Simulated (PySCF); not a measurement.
Question: Give a PBE0-D3(BJ)/def2-SVP geometry of `[O+]#[C-]->[Ru](<-[PH3])(<-[PH3])(<-[C-]#[O+])<-[C-]#[O+]` (Ru(PH3)2(CO)3). (Singlet state.)

Answer: 
```
atom  x, y, z in Å
Ru1   -0.0077   -0.0071    0.0023
P2    -0.0234    0.0168    2.3149
H3     0.6959    1.0289    3.0027
H4     0.4837   -1.1032    3.0239
H5    -1.2579    0.1468    3.0031
P6     0.0083   -0.0314   -2.3108
H7     0.6677   -1.0893   -2.9892
H8     0.6011    1.0518   -3.0103
H9    -1.2222   -0.0779   -3.0169
C10    1.9051    0.0004    0.0154
O11    3.0579    0.0063    0.0227
C12   -0.9518    1.6589   -0.0209
O13   -1.5086    2.6682   -0.0314
C14   -0.9570   -1.6707    0.0152
O15   -1.5239   -2.6744    0.0234
```

Orientation and origin are arbitrary. Atoms count from 1 in this order. P2 (phosphorus bonded to Ru and 3 H) is distorted tetrahedral (angles from 98.0° to 119.5°). Ru1 (ruthenium bonded to 3 C and 2 P) is trigonal bipyramidal (τ5 = (β − α)/60° = 0.99 from the two widest angles, 180.0° and 120.8° (0 for a square pyramid, 1 for a trigonal bipyramid)). All 3 C–Ru bonds measure 1.913 to 1.915 Å. All 3 C–O bonds measure 1.153 Å.

Bonds between heavy atoms (Å): Ru1–P2 2.313, Ru1–P6 2.313, Ru1–C10 1.913, Ru1–C12 1.915, Ru1–C14 1.915, C10–O11 1.153, C12–O13 1.153, C14–O15 1.153.

Level of theory: PBE0-D3(BJ)/def2-SVP geometry optimisation, gas phase, def2 core potentials past Kr in PySCF 2.14.0.

Point group: near D3h, missed by 0.23 Å at most; the miss may be what the optimiser left on a soft mode (D3 holds within 0.08 Å). PBE0-D3(BJ)/def2-SVP frequencies: not computed here.

On one thread of an Arm Neoverse V1, no GPU, shared host with 32 logical CPUs at a one-minute load of 16, this took 3.7 min and 0.84 GiB of memory at its peak. These figures are those of the optimisation.
